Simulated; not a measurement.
```yaml
crystal:
  periodic: [false, false, false]
  atoms:
    - {symbol: Ag, position_ang: [0.492040, -0.330629, -0.824342]}
    - {symbol: Ag, position_ang: [-0.805093, 0.434112, 0.455428]}
    - {symbol: H, position_ang: [0.231047, -0.103483, 0.251151]}
basis:
  gaussian: {orbitals: def2-mTZVPP}
magnetization: {spin_polarized: true, initial_magnetization: 1}
hamiltonian: {xc: {name: wB97M-V}}
scf: {omitted_lower_state_checks: [starts]}
```

```sh
$ dft run in.yaml --threads 4 --pin off --events-out ev --progress --plain --max-ram 3916MiB
```

Shortened log:

```
Functional definition: wB97M-V
819 factors; integrals over basis functions are off by at most 3.7e-4 eV
173 factors; integrals over basis functions are off by at most 2.0e-5 eV
mean field evaluation 1: about -7997.4383 eV, gradient 2.5e1 eV
mean field evaluation 2: about -7997.4296 eV, gradient 2.9e1 eV
mean field evaluation 4: about -7999.3330 eV, gradient 6.3e-1 eV
mean field evaluation 8: about -7999.4372 eV, gradient 7.0e-2 eV
mean field evaluation 16: about -7999.4373 eV, gradient 5.0e-3 eV
mean field evaluation 32: about -7999.4373 eV, gradient 2.1e-5 eV
mean field -7999.43733994 eV, -293.9739000295 hartree, gradient 2.2e-5 eV, S^2 0.759149; 0 other end points of the search recorded, 0 dependent functions left out
reference -7999.43737582 eV, -293.9739013481 hartree; 20, 19 occupied and 51, 52 virtual orbitals, 819 factors
Total energy: -7999.43737582 eV, -293.9739013481 hartree
Checks for a lower state left out: starts
```

In this input the geometry is squeezed to about two thirds of its size. The calculation finished and met its thresholds. The result belongs to that input, not to the species as meant.

In the def2 sets Ag takes a core potential; there is no spin–orbit coupling.

Cost: the run behind this (3 atoms in its input) took 12 s on 4 threads of Arm Neoverse V2. The host was shared with other jobs. The program was a development build.
